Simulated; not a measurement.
Molecule: CCl2, net charge 0, triplet state. 
Structure (B3LYP-D3(BJ)/def2-TZVP minimum search):
```
C
Cl 1 1.6745
Cl 1 1.6745 2 128.73
```
Charge 0, spin multiplicity 3.

Property: vertical ionisation energy (to the doublet state of charge +1; each state is the SCF solution reached for its spin), in eV. Frozen core in correlated methods unless marked; unrestricted references for open shells; no spin-orbit coupling. Non-relativistic. CBS marks a two-point X^-3 extrapolation of the correlation energy; Hartree-Fock from the larger set. [CCSD(T)-MP2]/basis is that difference in the basis named.

RI-MP2/CBS(aug-cc-pV(T+d)Z,aug-cc-pV(Q+d)Z)+[CCSD(T)-MP2]/aug-cc-pV(T+d)Z gives 8.60 eV.

Another calculation gave 8.73 eV. Which level was it?
(A) CAM-B3LYP/def2-TZVPD
(B) SVWN5/def2-TZVPD
(C) B3LYP/def2-TZVPD

A, CAM-B3LYP/def2-TZVPD. The others give 8.41 (SVWN5), 8.56 (B3LYP) eV.
